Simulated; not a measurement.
A set of 12 reactions (atomization), with CCSD(T)/CBS values in kJ/mol:

| reaction | ΔE |
| --- | --- |
| `NC1=C[SiH]1[SiH3]` → 2 C• + 7 H• + N• + 2 Si• | 4196.6 |
| `N=C(O)CCO` → 3 C• + 7 H• + N• + 2 O• | 5227.9 |
| `[NH2][In][Br]`• → Br• + 2 H• + In• + N• | 1291.6 |
| `CC(C)[O][AlH][Cl]` → Al• + 3 C• + Cl• + 8 H• + O• | 5347.9 |
| `[AuH]` → Au• + H• | 319.6 |
| `[AlH2][C]1=C[SiH2]C1` → Al• + 3 C• + 7 H• + Si• | 4318.6 |
| `CB(O)[SiH]1CO1` → B• + 2 C• + 7 H• + 2 O• + Si• | 5063.9 |
| `F[Si](F)([S])Cl`• → Cl• + 2 F• + S• + Si• | 1888.4 |
| `B[CH](Cl)[GaH2]` → B• + C• + Cl• + Ga• + 5 H• | 2763.1 |
| `O=NOO` → H• + N• + 3 O• | 1486.8 |
| `CB(F)OC(C)=O` → B• + 3 C• + F• + 6 H• + 2 O• | 5715.0 |
| `O[SiH2]C[SiH2]O` → C• + 8 H• + 2 O• + 2 Si• | 4711.4 |

Calculated with an electronic-structure code (gas phase, PBE0-D4/def2-TZVP geometries, no zero-point term in ΔE). CBS: MP2 limit from def2 TZ/QZ plus the TZ coupled-cluster correction, frozen cores. Small cases extrapolate CCSD(T) itself. Functionals use def2-TZVPP. No spin–orbit coupling; open shells (•) take unrestricted orbitals. Spin–orbit coupling would lower the free atoms: a little for Al, B, C, Cl, F, O, S, Si; clearly for Br, Ga; strongly for In. Elements past krypton have def2 core potentials. Bonds to Au, Br, Ga, In are less sure, by a few kJ/mol each and by 10 to 20 or more in all where they break to atoms, as the def2 sets lack core-valence functions. Scalar relativity is left out up to krypton. Each species was taken in one conformer, which may not be the lowest. Close contacts that the SMILES don't draw, and that count in the energies: Ga···Cl 2.52 Å in `B[CH](Cl)[GaH2]`.

Question: Give the mean, mean absolute and largest difference (level minus CCSD(T)/CBS, kJ/mol) for: PBE-D4, r2SCAN-D4, ωB97X-V, B2PLYP, PBE, r2SCAN, HF/def2-TZVPP, MP2/def2-TZVPP, SCS-MP2/def2-TZVPP, CCSD/def2-TZVPP, CCSD(T)/def2-TZVPP, MP2/def2-QZVPP, SCS-MP2/def2-QZVPP, MP2/CBS(def2). (An estimate is asked.)

Answer: the program gave:
| level | mean | mean absolute | largest |
| --- | --- | --- | --- |
| PBE-D4 | 82.6 | 86.8 | 213.4 |
| r2SCAN-D4 | 18.3 | 22.8 | 54.8 |
| ωB97X-V | 9.6 | 16.4 | 38.7 |
| B2PLYP | -42.7 | 42.7 | -79.5 |
| PBE | 62.4 | 71.7 | 207.9 |
| r2SCAN | 13.4 | 19.4 | 48.5 |
| HF/def2-TZVPP | -1020.9 | 1020.9 | -1624.0 |
| MP2/def2-TZVPP | -26.4 | 36.6 | -77.7 |
| SCS-MP2/def2-TZVPP | -53.4 | 53.4 | -74.6 |
| CCSD/def2-TZVPP | -159.8 | 159.8 | -241.4 |
| CCSD(T)/def2-TZVPP | -98.5 | 98.5 | -146.6 |
| MP2/def2-QZVPP | 32.5 | 35.9 | 104.5 |
| SCS-MP2/def2-QZVPP | 12.4 | 16.4 | 38.1 |
| MP2/CBS(def2) | 72.6 | 73.5 | 159.6 |

The largest T1 diagnostic in the set is 0.027, for `[AuH]` (customary mark 0.02).

CCSD(T)/CBS is a level of theory with its own doubt, and the functionals carry their triple-zeta basis error, so these figures describe this set and don't rank the functionals.

Wall-clock times of runs on species here (2 to 14 atoms): PBE-D4/def2-TZVPP single point (12 runs), 0.45 to 12 s each on 2 to 4 threads, plus one NVIDIA H100 GPU for 2 of the runs; wB97X-V/def2-TZVPP single point (12 runs), 1.1 to 32 s each on 2 to 4 threads, plus one NVIDIA H100 GPU for 2 of the runs; MP2/def2-QZVPP single point (10 runs), 3.6 to 47 s each on 2 to 4 threads, plus one NVIDIA H100 GPU for 3 of the runs; CCSD(T)/def2-TZVPP single point (12 runs), 1.6 s to 19 min each on 2 to 4 threads, plus one NVIDIA H100 GPU for 3 of the runs. They ran on various AMD EPYC, Arm Neoverse and Intel Xeon processors (where recorded). Some hosts and some GPUs were shared, so the times are rough. The program was a development build.
